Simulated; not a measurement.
C₄H₁₀BrIn⁺, that is InEt2Br with one electron fewer, relaxed as a doublet with UKS PBE0-D4/def2-SVP, starting from the PBE0-D4/def2-SVP geometry of the neutral singlet. Force threshold 0.02 eV/Å.

In the def2 sets In takes a core potential; there is no spin–orbit coupling.

Start:

```
atom    x (Å)    y (Å)    z (Å)
 In1   0.0428  -0.0125  -0.0092
  C2  -0.0151   1.2767   1.7323
  C3   1.2343   1.2117   2.5989
  H4  -0.9261   1.0256   2.3003
  H5  -0.1739   2.2938   1.3331
  H6   1.1874   1.9436   3.4232
  H7   1.3686   0.2178   3.0542
  H8   2.1470   1.4194   2.0196
  C9  -1.3035  -0.9817  -1.4042
 C10  -0.6680  -1.3357  -2.7410
 H11  -2.1838  -0.3288  -1.5247
 H12  -1.6614  -1.8844  -0.8787
 H13  -1.3695  -1.8984  -3.3803
 H14  -0.3642  -0.4386  -3.3031
 H15   0.2362  -1.9509  -2.6154
Br16   2.4492  -0.5578  -0.6053
```

```json
{"step": "1", "energy (eV)": "-79499.3801", "largest force component (eV/Å)": "2.226", "SCF passes": "23"}
{"step": "2", "energy (eV)": "-79499.7712", "largest force component (eV/Å)": "0.809", "SCF passes": "27"}
{"step": "3", "energy (eV)": "-79499.8319", "largest force component (eV/Å)": "0.412", "SCF passes": "21"}
{"step": "4", "energy (eV)": "-79499.8649", "largest force component (eV/Å)": "0.181", "SCF passes": "21"}
{"step": "5", "energy (eV)": "-79499.8768", "largest force component (eV/Å)": "0.115", "SCF passes": "20"}
{"step": "6", "energy (eV)": "-79499.8834", "largest force component (eV/Å)": "0.073", "SCF passes": "20"}
{"step": "7", "energy (eV)": "-79499.8844", "largest force component (eV/Å)": "0.034", "SCF passes": "21"}
{"step": "8", "energy (eV)": "-79499.8846", "largest force component (eV/Å)": "0.015", "SCF passes": "16"}
```

Force components are those of the run's own axes.

End:

```xyz
16

In    0.6573   -0.1509   -0.1615
C    -0.0257    1.1613    1.5929
C     1.0811    1.2186    2.5947
H    -0.9513    0.6578    1.9045
H    -0.2346    2.0905    1.0404
H     0.7501    1.9039    3.4034
H     1.2901    0.2525    3.0763
H     2.0157    1.6412    2.1981
C    -1.2030   -0.8863   -1.2874
C    -0.7907   -1.2802   -2.6681
H    -1.8768   -0.0230   -1.1980
H    -1.4983   -1.7044   -0.6123
H    -1.6933   -1.6864   -3.1717
H    -0.4486   -0.4359   -3.2837
H    -0.0384   -2.0821   -2.6936
Br    2.9664   -0.6766   -0.7342
```

By distances, no bond broke or formed. The bond that changes most is In1–C9, from 2.17 to 2.30 Å (atoms count from 1).

No frequencies were taken in this run, so the end may be a saddle point.

It took 63 s on 2 threads of AMD EPYC 7R13 on a shared host.
